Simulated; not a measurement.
A set of 12 reactions (carbene extrusion), with CCSD(T)/CBS values in kJ/mol:

| reaction | ΔE |
| --- | --- |
| `[SiH3][CH2][AlH][Br]` → `[SiH3][AlH][Br]` + `[CH2]` (triplet) | 486.2 |
| `CC(C)C(N)=O` → `[CH2]` (triplet) + `CCC(N)=O` | 440.8 |
| `NC(F)(F)S` → `F[C]F` + `NS` | 299.1 |
| `C[O][GaH][SH]` → `[CH2]` (triplet) + `[OH][GaH][SH]` | 375.2 |
| `CC(F)OCF` → `COCF` + `[CH]F` | 428.4 |
| `COC(=N)Cl` → `[CH2]` (triplet) + `N=C(O)Cl` | 374.7 |
| `CB1OC1C` → `CC1BO1` + `[CH2]` (triplet) | 491.0 |
| `C[B-](C)(C)[OH2+]` → `[CH2]` (triplet) + `C[BH-](C)[OH2+]` | 474.3 |
| `F[SiH2][CH2][AlH2]` → `F[SiH2][AlH2]` + `[CH2]` (triplet) | 511.3 |
| `CCC(C)(C)CC` → `CCC(C)CC` + `[CH2]` (triplet) | 445.3 |
| `FC/C(F)=C\C(F)(F)F` → `F/C=C/C(F)(F)F` + `[CH]F` | 366.6 |
| `NCSCF` → `[CH]F` + `NCS` | 366.6 |

Isolated molecules relaxed with PBE0-D4/def2-TZVP; ΔE leaves out vibrations. CCSD(T)/CBS adds triple-zeta CCSD(T) − MP2 to the extrapolated MP2 energy (def2 sets, frozen cores). This one scheme is used for every species. Double bonds are as drawn, so ΔE can hold a change between cis and trans. DFT in def2-TZVPP. B3LYP here is the variant with VWN-RPA as its local correlation; programs differ in this. Triplets are unrestricted, without spin–orbit coupling. For Br, Ga outer-core shells are correlated without core-valence functions, which leaves a few kJ/mol of doubt a bond. Scalar relativity is left out up to krypton. Each species was taken in one conformer, which may not be the lowest.

**Question.** Give the mean, mean absolute and largest difference (level minus CCSD(T)/CBS, kJ/mol) for: PBE0-D4, ωB97X-V, ωB97M-V, B2PLYP, PBE, r2SCAN, PBE0, B3LYP, MP2/def2-TZVPP, SCS-MP2/def2-TZVPP, CCSD/def2-TZVPP, CCSD(T)/def2-TZVPP, SCS-MP2/def2-QZVPP, CCSD/CBS(def2). (An estimate is asked.)

**Answer.** The calculation gave: 
```
             level   mean  mean absolute  largest
           PBE0-D4    4.3           11.9     25.9
           ωB97X-V    8.5            8.5     15.3
           ωB97M-V    2.4            3.2      8.5
            B2PLYP   -8.1            8.1    -18.0
               PBE   -0.9            7.7    -14.7
            r2SCAN   -9.2           23.6    -29.8
              PBE0   -2.1           14.0     20.0
             B3LYP  -17.9           17.9    -32.7
    MP2/def2-TZVPP    9.9           10.2     22.5
SCS-MP2/def2-TZVPP    3.0            3.0      6.6
   CCSD/def2-TZVPP  -18.1           18.1    -24.7
CCSD(T)/def2-TZVPP   -9.1            9.1    -13.1
SCS-MP2/def2-QZVPP    8.9            8.9     15.8
    CCSD/CBS(def2)   -9.0            9.0    -13.8
```

The largest T1 diagnostic in the set is 0.018, for `[CH]F` (customary mark 0.02).

CCSD(T)/CBS is a level of theory with its own doubt, and the functionals carry their triple-zeta basis error, so these figures describe this set and don't rank the functionals.

Wall times of runs on species here (3 to 23 atoms): PBE0-D4/def2-TZVPP single point (27 runs), 0.5 to 9.5 s each on 2 to 4 threads, plus one NVIDIA H100 GPU for 4 of the runs; wB97M-V/def2-TZVPP single point (27 runs), 1.6 to 21 s each on 2 to 4 threads, plus one NVIDIA H100 GPU for 4 of the runs; MP2/def2-QZVPP single point (22 runs), 2.9 to 46 s each on 2 to 4 threads, plus one NVIDIA H100 GPU for 5 of the runs; PBE0-D4/def2-TZVP vibrational analysis (23 runs), 1.9 s to 4.7 min each on 2 to 4 threads, plus one NVIDIA H100 GPU for 3 of the runs. They ran on various AMD EPYC and Arm Neoverse processors (where recorded). Some hosts and some GPUs were shared with other jobs. The program was a development build.
